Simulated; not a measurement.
Species: CdBr, net charge 0, doublet state. SMILES: [Br][Cd]
Geometry: optimised at B3LYP-D3(BJ)/def2-TZVP.

Wanted: vertical electron affinity to the singlet, in eV. Set-up: STO-3G and 3-21G all-electron and non-relativistic; each state is the SCF solution reached for its charge and spin; open shells spin-unrestricted; spin-orbit terms left out; def2 sets with scalar-relativistic core potentials past Kr. Ab initio and DFT rows: single points at B3LYP-D3(BJ) geometries.

```json
[
 {"species": "charge -1, singlet", "coefficient": "-1", "E at B3LYP/STO-3G, Eh": "-7959.37871", "E at wB97X-V/def2-TZVPD, Eh": "-2741.75904"},
 {"species": "charge 0, doublet", "coefficient": "+1", "E at B3LYP/STO-3G, Eh": "-7959.51293", "E at wB97X-V/def2-TZVPD, Eh": "-2741.68149"}
]
```

 1 Eh = 27.2114 eV.

**Question.** Compute it at each level from the table.

**Answer.** 
- B3LYP/STO-3G: the sum of coefficient times E is -0.13422 Eh, or -3.652 eV. Result: -3.65 eV.
- wB97X-V/def2-TZVPD: the sum of coefficient times E is 0.07755 Eh, or 2.110 eV. Result: 2.11 eV.
